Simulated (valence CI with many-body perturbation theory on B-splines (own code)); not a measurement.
**Ac⁴⁰⁺: M1 decay**

Computed by relativistic CI+MBPT: three valence electrons over a frozen Dirac-Fock core [Kr] 4d10, radial functions for each j: 7 s, 7 p, 7 d, 7 f, 4 g, 2 h, with the one-electron correlation potential Σ1, the two-electron term Σ2, the three-electron term Σ3, Breit, model QED; selected CI, second order for the rest, scaled by the run's own slope (own B-spline code, finite nucleus).

No measured spectrum was set against this ion. As an estimate, large intervals hold to a few tenths of a per cent, small ones and those within an open d or f shell to about a per cent. Excitations out of the core, of the other parity, are not computed and may begin above about 229 eV (a cautious bound); beyond it only levels of the ground parity were kept, without lifetimes.

Lines 51 to 100 of 120 in falling wavelength, among levels below 229.29 eV, chosen from the decays that carry over 1 % of a level's rate. Wavelengths and rates use the calculated energies. Weak lines are less certain than strong ones. Lines between different terms over intervals too small for the method are left out, as are lines whose strength nearly cancels. Where a level lies close to another of its J and parity, the split of strength between their lines is uncertain.

Levels are named by their leading jj configuration (3d3/2^4 stands for four electrons in 3d with j = 3/2), which in mixed levels can hold well under half, so a name can repeat and another be missing. Letters in brackets count levels of one name in rising energy.

| λ vac (nm) | Upper | Lower | Type | A (s⁻¹) | Branch % |
| --- | --- | --- | --- | --- | --- |
| 112.1 | (4f7/2^3) J=9/2 | (4f5/2 4f7/2^2) J=7/2 [a] | M1 | 8.05e+03 | 33.9 |
| 111.1 | (4f5/2^2 4f7/2) J=3/2 [b] | (4f5/2^3) J=5/2 | M1 | 3.64e+03 | 72.1 |
| 109.9 | (4f5/2^2 4f7/2) J=5/2 [b] | (4f5/2^3) J=5/2 | M1 | 5.92e+03 | 50.0 |
| 108.7 | (4f5/2 4f7/2^2) J=7/2 [a] | (4f5/2^2 4f7/2) J=5/2 [a] | M1 | 1.57e+04 | 70.5 |
| 107.5 | (4f5/2 4f7/2^2) J=5/2 [a] | (4f5/2^2 4f7/2) J=7/2 [b] | M1 | 1.86e+03 | 11.4 |
| 106.6 | (4f5/2^2 4f7/2) J=11/2 [b] | (4f5/2^2 4f7/2) J=11/2 [a] | M1 | 5.45e+02 | 24.8 |
| 106.0 | (4f5/2 4f7/2^2) J=13/2 [b] | (4f5/2^2 4f7/2) J=11/2 [b] | M1 | 3.23e+03 | 34.8 |
| 105.5 | (4f7/2^3) J=9/2 | (4f5/2 4f7/2^2) J=9/2 [a] | M1 | 4.78e+03 | 20.1 |
| 103.3 | (4f5/2 4f7/2^2) J=15/2 | (4f5/2^2 4f7/2) J=13/2 | M1 | 8.38e+03 | 59.6 |
| 100.5 | (4f5/2 4f7/2^2) J=9/2 [b] | (4f5/2^2 4f7/2) J=7/2 [b] | M1 | 1.35e+04 | 68.4 |
| 99.12 | (4f5/2 4f7/2^2) J=3/2 [b] | (4f5/2^2 4f7/2) J=5/2 [b] | M1 | 3.38e+03 | 11.2 |
| 98.85 | (4f5/2 4f7/2^2) J=3/2 [a] | (4f5/2^2 4f7/2) J=3/2 [a] | M1 | 1.88e+04 | 80.4 |
| 98.75 | (4f5/2 4f7/2^2) J=7/2 [b] | (4f5/2^2 4f7/2) J=7/2 [b] | M1 | 1.06e+03 | 13.1 |
| 98.61 | (4f5/2 4f7/2^2) J=11/2 [a] | (4f5/2^2 4f7/2) J=13/2 | M1 | 1.57e+03 | 10.6 |
| 98.47 | (4f5/2 4f7/2^2) J=7/2 [c] | (4f5/2 4f7/2^2) J=7/2 [a] | M1 | 6.49e+02 | 4.7 |
| 98.19 | (4f5/2 4f7/2^2) J=3/2 [b] | (4f5/2^2 4f7/2) J=3/2 [b] | M1 | 7.48e+03 | 24.9 |
| 97.15 | (4f5/2 4f7/2^2) J=3/2 [a] | (4f5/2^2 4f7/2) J=5/2 [a] | M1 | 2.97e+03 | 12.7 |
| 97.12 | (4f5/2 4f7/2^2) J=3/2 [b] | (4f5/2^2 4f7/2) J=1/2 | M1 | 1.30e+04 | 43.2 |
| 95.74 | (4f5/2^2 4f7/2) J=9/2 [b] | (4f5/2^2 4f7/2) J=11/2 [a] | M1 | 2.42e+02 | 8.3 |
| 95.38 | (4f5/2 4f7/2^2) J=9/2 [a] | (4f5/2^2 4f7/2) J=9/2 [a] | M1 | 1.58e+04 | 60.9 |
| 90.53 | (4f5/2 4f7/2^2) J=7/2 [a] | (4f5/2^2 4f7/2) J=9/2 [a] | M1 | 3.26e+02 | 1.5 |
| 90.34 | (4f5/2 4f7/2^2) J=13/2 [a] | (4f5/2^2 4f7/2) J=11/2 [a] | M1 | 2.70e+04 | 91.4 |
| 88.90 | (4f5/2^2 4f7/2) J=9/2 [a] | (4f5/2^3) J=9/2 | M1 | 1.24e+04 | 98.3 |
| 88.88 | (4f5/2 4f7/2^2) J=7/2 [d] | (4f5/2 4f7/2^2) J=7/2 [a] | M1 | 3.96e+02 | 2.4 |
| 88.47 | (4f5/2 4f7/2^2) J=5/2 [b] | (4f5/2^2 4f7/2) J=5/2 [b] | M1 | 1.46e+04 | 36.2 |
| 87.73 | (4f5/2 4f7/2^2) J=5/2 [b] | (4f5/2^2 4f7/2) J=3/2 [b] | M1 | 7.22e+03 | 17.8 |
| 87.67 | (4f5/2 4f7/2^2) J=11/2 [a] | (4f5/2^2 4f7/2) J=9/2 [a] | M1 | 9.15e+03 | 62.1 |
| 87.24 | (4f5/2 4f7/2^2) J=5/2 [a] | (4f5/2^2 4f7/2) J=7/2 [a] | M1 | 5.55e+03 | 34.0 |
| 86.26 | (4f5/2 4f7/2^2) J=5/2 [a] | (4f5/2^2 4f7/2) J=3/2 [a] | M1 | 5.05e+03 | 30.9 |
| 85.15 | (4f7/2^3) J=15/2 | (4f5/2 4f7/2^2) J=13/2 [a] | M1 | 2.26e+04 | 70.0 |
| 84.96 | (4f5/2 4f7/2^2) J=5/2 [a] | (4f5/2^2 4f7/2) J=5/2 [a] | M1 | 2.01e+03 | 12.3 |
| 84.66 | (4f5/2 4f7/2^2) J=7/2 [d] | (4f5/2 4f7/2^2) J=9/2 [a] | M1 | 4.50e+02 | 2.8 |
| 84.57 | (4f5/2 4f7/2^2) J=13/2 [b] | (4f5/2^2 4f7/2) J=15/2 | M1 | 1.65e+03 | 17.7 |
| 82.57 | (4f5/2 4f7/2^2) J=9/2 [b] | (4f5/2^2 4f7/2) J=7/2 [a] | M1 | 6.53e+02 | 3.3 |
| 82.51 | (4f5/2^2 4f7/2) J=1/2 | (4f5/2^3) J=3/2 | M1 | 9.31e+03 | 95.3 |
| 81.75 | (4f5/2^2 4f7/2) J=3/2 [b] | (4f5/2^3) J=3/2 | M1 | 3.69e+02 | 7.3 |
| 81.40 | (4f5/2 4f7/2^2) J=7/2 [b] | (4f5/2^2 4f7/2) J=7/2 [a] | M1 | 2.40e+02 | 3.0 |
| 81.12 | (4f5/2^2 4f7/2) J=5/2 [b] | (4f5/2^3) J=3/2 | M1 | 5.54e+03 | 46.8 |
| 80.17 | (4f5/2 4f7/2^2) J=17/2 | (4f5/2^2 4f7/2) J=15/2 | M1 | 7.39e+03 | 87.8 |
| 79.60 | (4f7/2^3) J=9/2 | (4f5/2^2 4f7/2) J=9/2 [b] | M1 | 3.81e+03 | 16.1 |
| 76.67 | (4f5/2 4f7/2^2) J=1/2 | (4f5/2^2 4f7/2) J=3/2 [a] | M1 | 1.54e+03 | 11.0 |
| 74.62 | (4f5/2^2 4f7/2) J=7/2 [a] | (4f5/2^3) J=9/2 | M1 | 2.70e+03 | 94.5 |
| 74.44 | (4f5/2 4f7/2^2) J=5/2 [b] | (4f5/2^2 4f7/2) J=7/2 [b] | M1 | 7.72e+03 | 19.1 |
| 73.93 | (4f5/2 4f7/2^2) J=9/2 [a] | (4f5/2^2 4f7/2) J=11/2 [a] | M1 | 3.40e+03 | 13.1 |
| 73.49 | (4f5/2 4f7/2^2) J=11/2 [b] | (4f5/2^2 4f7/2) J=13/2 | M1 | 1.24e+03 | 9.6 |
| 73.37 | (4f7/2^3) J=9/2 | (4f5/2^2 4f7/2) J=11/2 [b] | M1 | 3.85e+03 | 16.2 |
| 69.21 | (4f5/2 4f7/2^2) J=11/2 [a] | (4f5/2^2 4f7/2) J=11/2 [a] | M1 | 3.42e+03 | 23.2 |
| 68.94 | (4f5/2 4f7/2^2) J=13/2 [b] | (4f5/2^2 4f7/2) J=13/2 | M1 | 3.32e+03 | 35.7 |
| 68.10 | (4f5/2 4f7/2^2) J=3/2 [b] | (4f5/2^2 4f7/2) J=5/2 [a] | M1 | 5.35e+03 | 17.8 |
| 67.74 | (4f5/2 4f7/2^2) J=7/2 [c] | (4f5/2^2 4f7/2) J=5/2 [b] | M1 | 8.06e+03 | 58.1 |

The run behind this took 48 s of wall time on one thread of Intel Xeon at 2.3 GHz. The host was shared with other jobs.
